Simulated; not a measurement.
`C[Se][SnH2][Cl]` → `[CH2]` (triplet) + `[Cl][SnH2][SeH]`  (formal loss of a carbene)

Computed with an electronic-structure code on PBE0-D4/def2-TZVP structures; ΔE is electronic, products minus reactants. CCSD(T)/CBS adds triple-zeta CCSD(T) − MP2 to the extrapolated MP2 energy (def2 sets, frozen cores). This one scheme is used for every species. Functionals use def2-TZVPP. B3LYP here is the variant with VWN-RPA as its local correlation; programs differ in this. Triplets are unrestricted, without spin–orbit coupling. Elements past krypton have def2 core potentials. For Se, Sn outer-core shells are correlated without core-valence functions, which leaves a few kJ/mol of doubt a bond. Scalar relativity is left out up to krypton. Each species was taken in one conformer, which may not be the lowest.

| level | ΔE (kJ/mol) |
| --- | --- |
| B97M-V | 427.3 |
| PBE0-D4 | 427.0 |
| B3LYP-D4 | 424.3 |
| r2SCAN0-D4 | 401.6 |
| PBE-QIDH | 425.3 |
| HF/def2-TZVPP | 277.7 |
| CCSD(T)/def2-TZVPP | 419.5 |
| MP2/def2-QZVPP | 442.4 |

**Question.** What does CCSD(T)/CBS give? (Best estimate.)

**Answer.** The calculation gave: +431.3 kJ/mol. The listed levels differ from it by -4.0, -4.3, -7.0, -29.7, -6.0, -153.6, -11.8, 11.1 kJ/mol.

Largest T1 diagnostic among the species: 0.011.

From r2SCAN to r2SCAN0 (25 % exact exchange), in def2-TZVPP and without D4, ΔE moves by −5.6 kJ/mol. In def2-TZVPP, CCSD(T) changes the Hartree–Fock value by +141.8 kJ/mol (the triples alone add +12.7 kJ/mol) and MP2 changes it by +158.0 kJ/mol. Leaving LDA and LC-ωPBE aside and taking each functional with its dispersion term where it has one, the values, not all of them listed here, spread over 37.4 kJ/mol, from r2SCAN0-D4 to ωB97X-V. LDA lies +66.1 kJ/mol from PBE without D4.

CCSD(T)/CBS has its own doubt, a few kJ/mol and more with outer-core shells, so smaller differences from it don't rank the levels.

Wall-clock times of runs on species here (3 to 9 atoms): LC-wPBE/def2-TZVPP single point, 0.55 s on 2 threads; B3LYP-D4/def2-TZVPP single point (3 runs), 0.66 to 6.5 s each on 2 to 4 threads; CCSD(T)/def2-QZVPP single point, 5.5 s on 2 threads; wB97X-V/def2-TZVPP single point (3 runs), 0.96 to 10 s each on 2 to 4 threads; MP2/def2-QZVPP single point (2 runs), 17 to 25 s each on 2 to 4 threads; PBE0-D4/def2-TZVP vibrational analysis (3 runs), 1.9 s to 2.9 min each on 2 to 4 threads. They ran on AMD EPYC 7R13 or Arm Neoverse V2 (where recorded). Some hosts were shared with other jobs. The program was a development build.
